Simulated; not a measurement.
Polarisabilities and homonuclear dispersion coefficients (atomic units). Method: non-relativistic Kohn-Sham, LB94 model potential, spin-polarised, spherical densities, point nucleus; open shells are filled with parallel spins first (spin-orbit coupling, left out, can overturn this in heavy ions); computed with a radial shooting solver on a logarithmic mesh with Libxc functionals. Response by self-consistent Sternheimer equations with the Hartree and adiabatic LDA kernel. For heavy and open-shell atoms this level of theory can miss by tens of per cent. "Uncoupled" leaves out the induced potential. Quadrupole and octupole values are given only where no p, d or f shell is open. The Sternheimer factor gamma scales a distant field gradient at the nucleus by 1 - gamma.

species	configuration	alpha1 (bohr^3)	alpha1, uncoupled	alpha2 (bohr^5)	alpha3 (bohr^7)	C6	C8	Sternheimer gamma	recommended alpha1
Ta+	[Xe] 4f14 5d3 6s1	42.10	66.42	-	-	338.7	-	-	-
Ni	[Ar] 3d8 4s2	36.78	65.76	-	-	261.6	-	-	49 +/- 3
Bi	[Hg] 6p3	51.53	81.84	-	-	625.0	-	-	48 +/- 4
Zn2+	[Ar] 3d10	2.484	3.154	7.230	24.43	6.599	73.08	-9.88	-
At+	[Hg] 6p4	24.99	42.68	-	-	251.3	-	-	-
Zr	[Kr] 4d2 5s2	99.74	196.5	-	-	1264	-	-	112 +/- 13
Kr	[Kr]	16.97	26.41	98.77	1236	130.7	4065	-83.7	16.78 +/- 0.02

Recommended values: Schwerdtfeger and Nagle, table of static dipole polarisabilities (2023 update), measured or computed.

Beside tabulated values, note that relativity, absent from the non-relativistic runs, is large for the heavy elements.

Time and hardware: 7 timed runs behind this needed 1.2 to 3.8 s of wall time each (median 2.2 s), on one thread (processor not recorded).
